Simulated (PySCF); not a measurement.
# Radial density of Th⁷²⁺ (thorium, charge +72)

UHF, [Ar], closed-shell 1S. All numbers are calculated (PySCF 2.14, the non-relativistic Hamiltonian (point nucleus), in an uncontracted even-tempered set (16 s from 24 bohr⁻², ratio 2.5; 10 p from 31 bohr⁻², ratio 2.5; 4 d from 120 bohr⁻², ratio 2.7; 4 f from 190 bohr⁻², ratio 2.7)).

| r (bohr) | 4πr²ρ (e/bohr) |
| --- | --- |
| 0.000271 | 0.4615 |
| 0.000456 | 1.263 |
| 0.000767 | 3.379 |
| 0.00129 | 8.701 |
| 0.00217 | 21.02 |
| 0.00365 | 45.60 |
| 0.00614 | 82.83 |
| 0.0103 | 113.6 |
| 0.0174 | 110.8 |
| 0.0292 | 116.7 |
| 0.0491 | 146.7 |
| 0.0826 | 71.68 |
| 0.139 | 69.21 |
| 0.234 | 19.26 |
| 0.393 | 0.2098 |

A non-relativistic calculation at this Z misses sizeable relativistic shifts. Spin-orbit coupling, which splits the p, d and f shells strongly at this Z, is absent.
